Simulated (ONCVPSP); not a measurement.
## actinium ONCV: all-electron and pseudo phase curves

actinium (Ac), optimised norm-conserving Vanderbilt (ONCV), made with ONCVPSP 4.0.1 (PBE, scalar-relativistic). Core [Rn], reference 6d1 7s1.75 7p0.25. Waves: 7s: rc 3.45 bohr, ncon 4, nbas 9, qcut 1.6 1/bohr, 2 projectors, debl 1.1 Ha; 7p: rc 4.00 bohr, ncon 4, nbas 7, qcut 2.3 1/bohr, 1 projector; 6d: rc 3.95 bohr, ncon 3, nbas 7, qcut 3.7 1/bohr, 2 projectors, debl 2.9 Ha; f scattering state at 0.11 Ha: rc 3.65 bohr, ncon 4, nbas 7, qcut 3.1 1/bohr, 3 projectors, debl 1.2 Ha. Local part: polynomial inside 2.95 bohr (lpopt 5, dvloc0 0 Ha). Core correction: none.

In the f channel the program set the typed energies aside and used -0.010, 1.190, 2.390 Ha.

The phase is arctan(r·R′/R) of the radial function R(r), unwrapped; energies in Ha, scanned from -2 to 5 Ha. A pole is an energy at which the radial function vanishes at the test radius. The pseudo phase is shifted by a multiple of π to meet the all-electron one at the reference energy, and phase errors are pseudo minus all-electron; the curves can meet again beyond the range given. Levels narrower than the energy grid can be missing from the lists of poles.

A narrow feature of the pseudo curve, probably an extra level, lies near 0.12 Ha in the s channel; the grid steps over it, so the window and error are not given (n/a).

```
channel  radius (bohr)  reference energy (Ha)  poles, all-electron            poles, pseudo  unbroken range about the reference energy with phases within 0.05 rad  phase error 1 Ha above the reference energy (rad)
      s           3.49                  -0.15    -1.49, 0.74, 3.69               0.75, 2.60                                                                    n/a                                                n/a
      p           4.06                  -0.05    -0.73, 0.79, 2.97  -0.16, 0.72, 2.25, 4.60                                                            -0.1 to 0.9                                             -0.077
      d           4.01                  -0.09     0.10, 1.64, 4.06         0.10, 1.66, 4.08                                                              below 0.5                                             +0.028
      f           3.71                  -0.01     0.04, 1.30, 3.44         0.04, 1.30, 3.39                                                              below 0.4                                             -0.000
```

Note: ghosts flagged at negative energy: p at -4.8 eV; GHOST(+) flagged for s at 3.9 eV. A true bound ghost makes a file unfit for plane-wave use.

Phases in the d channel:

```json
{"E (Ha)": "-1.98", "all-electron": "1.423", "pseudo": "1.423"}
{"E (Ha)": "-1.80", "all-electron": "1.414", "pseudo": "1.415"}
{"E (Ha)": "-1.62", "all-electron": "1.404", "pseudo": "1.404"}
{"E (Ha)": "-1.44", "all-electron": "1.391", "pseudo": "1.391"}
{"E (Ha)": "-1.26", "all-electron": "1.374", "pseudo": "1.375"}
{"E (Ha)": "-1.08", "all-electron": "1.353", "pseudo": "1.353"}
{"E (Ha)": "-0.90", "all-electron": "1.322", "pseudo": "1.323"}
{"E (Ha)": "-0.72", "all-electron": "1.275", "pseudo": "1.276"}
{"E (Ha)": "-0.54", "all-electron": "1.189", "pseudo": "1.190"}
{"E (Ha)": "-0.36", "all-electron": "0.959", "pseudo": "0.961"}
{"E (Ha)": "-0.18", "all-electron": "-0.346", "pseudo": "-0.343"}
{"E (Ha)": "0.00", "all-electron": "-1.420", "pseudo": "-1.419"}
{"E (Ha)": "0.18", "all-electron": "-1.659", "pseudo": "-1.655"}
{"E (Ha)": "0.36", "all-electron": "-1.847", "pseudo": "-1.835"}
{"E (Ha)": "0.54", "all-electron": "-2.267", "pseudo": "-2.213"}
{"E (Ha)": "0.72", "all-electron": "-3.720", "pseudo": "-3.596"}
{"E (Ha)": "0.90", "all-electron": "-4.357", "pseudo": "-4.329"}
{"E (Ha)": "1.08", "all-electron": "-4.532", "pseudo": "-4.520"}
{"E (Ha)": "1.26", "all-electron": "-4.615", "pseudo": "-4.608"}
{"E (Ha)": "1.44", "all-electron": "-4.668", "pseudo": "-4.663"}
{"E (Ha)": "1.62", "all-electron": "-4.708", "pseudo": "-4.705"}
{"E (Ha)": "1.80", "all-electron": "-4.746", "pseudo": "-4.743"}
{"E (Ha)": "1.98", "all-electron": "-4.787", "pseudo": "-4.784"}
{"E (Ha)": "2.16", "all-electron": "-4.842", "pseudo": "-4.839"}
{"E (Ha)": "2.34", "all-electron": "-4.938", "pseudo": "-4.935"}
{"E (Ha)": "2.52", "all-electron": "-5.212", "pseudo": "-5.206"}
{"E (Ha)": "2.70", "all-electron": "-6.676", "pseudo": "-6.672"}
{"E (Ha)": "2.88", "all-electron": "-7.497", "pseudo": "-7.497"}
{"E (Ha)": "3.06", "all-electron": "-7.665", "pseudo": "-7.664"}
{"E (Ha)": "3.24", "all-electron": "-7.735", "pseudo": "-7.734"}
{"E (Ha)": "3.42", "all-electron": "-7.776", "pseudo": "-7.774"}
{"E (Ha)": "3.60", "all-electron": "-7.804", "pseudo": "-7.802"}
{"E (Ha)": "3.78", "all-electron": "-7.826", "pseudo": "-7.824"}
{"E (Ha)": "3.96", "all-electron": "-7.844", "pseudo": "-7.842"}
{"E (Ha)": "4.14", "all-electron": "-7.862", "pseudo": "-7.859"}
{"E (Ha)": "4.32", "all-electron": "-7.879", "pseudo": "-7.877"}
{"E (Ha)": "4.50", "all-electron": "-7.899", "pseudo": "-7.896"}
{"E (Ha)": "4.68", "all-electron": "-7.922", "pseudo": "-7.920"}
{"E (Ha)": "4.86", "all-electron": "-7.954", "pseudo": "-7.956"}
```

The ONCVPSP run behind this took 9.2 s of wall time on one thread (processor not recorded).
